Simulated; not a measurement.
Start from `B[SiH2]CN` and change one atom or group to get `B[SiH2]CCl`.

PBE0-D4/def2-TZVP geometries, multiplicity 1. Each molecule was computed in one conformer, which needn't be the lowest.

| property | `B[SiH2]CN` |
| --- | --- |
| ideal-gas entropy at 298 K and 1 bar (rigid rotor, harmonic PBE0-D4/def2-TZVP) / J/(mol·K) | 344 |
| HOMO–LUMO gap (B3LYP/def2-TZVPP) / eV | 4.10 |
| LUMO energy (PBE0/def2-TZVPP) / eV | -2.34 |
| LUMO energy (B3LYP/def2-TZVPP) / eV | -2.55 |
| HOMO–LUMO gap (PBE/def2-TZVPP) / eV | 2.10 |
| HOMO–LUMO gap (ωB97M-V/def2-TZVPP) / eV | 8.88 |

(1) What does the change do to each property? (Estimate.)

## Answers

(1) Computed: 
```json
{"property": "ideal-gas entropy at 298 K and 1 bar (rigid rotor, harmonic PBE0-D4/def2-TZVP) / J/(mol·K)", "`B[SiH2]CCl`": "324", "shift": "-20"}
{"property": "HOMO–LUMO gap (B3LYP/def2-TZVPP) / eV", "`B[SiH2]CCl`": "6.41", "shift": "2.31"}
{"property": "LUMO energy (PBE0/def2-TZVPP) / eV", "`B[SiH2]CCl`": "-0.97", "shift": "1.37"}
{"property": "LUMO energy (B3LYP/def2-TZVPP) / eV", "`B[SiH2]CCl`": "-1.16", "shift": "1.39"}
{"property": "HOMO–LUMO gap (PBE/def2-TZVPP) / eV", "`B[SiH2]CCl`": "4.60", "shift": "2.50"}
{"property": "HOMO–LUMO gap (ωB97M-V/def2-TZVPP) / eV", "`B[SiH2]CCl`": "10.82", "shift": "1.94"}
```

With PBE0 the HOMO falls by 0.87 eV and the LUMO rises by 1.37 eV, so the gap widens by about 2.24 eV. PBE moves the HOMO by -1.11 eV and ωB97M-V by -0.65 eV. The zero-point energy changes by -64.1 kJ/mol with -6 modes. Modes under 60 cm⁻¹, often nearly free rotors, make the harmonic entropy too high.

B3LYP here is the variant with VWN-RPA as its local correlation; programs differ in this.

Positive LUMOs are unbound, so they and the gaps depend on the basis.

Wall times of runs on species here (10 to 12 atoms): PBE0-D4/def2-TZVPP single point (2 runs), 4.1 s each; B97M-V/def2-TZVPP single point (2 runs), 14 to 15 s each; wB97M-V/def2-TZVPP single point (2 runs), 17 to 18 s each; PBE0-D4/def2-TZVP relaxation (2 runs), 49 s to 1.7 min each; PBE0-D4/def2-TZVP vibrational analysis (2 runs), 2.9 to 3.7 min each. They ran on 2 threads of Arm Neoverse V1 or Arm Neoverse V2. The hosts were shared with other jobs. The program was a development build.
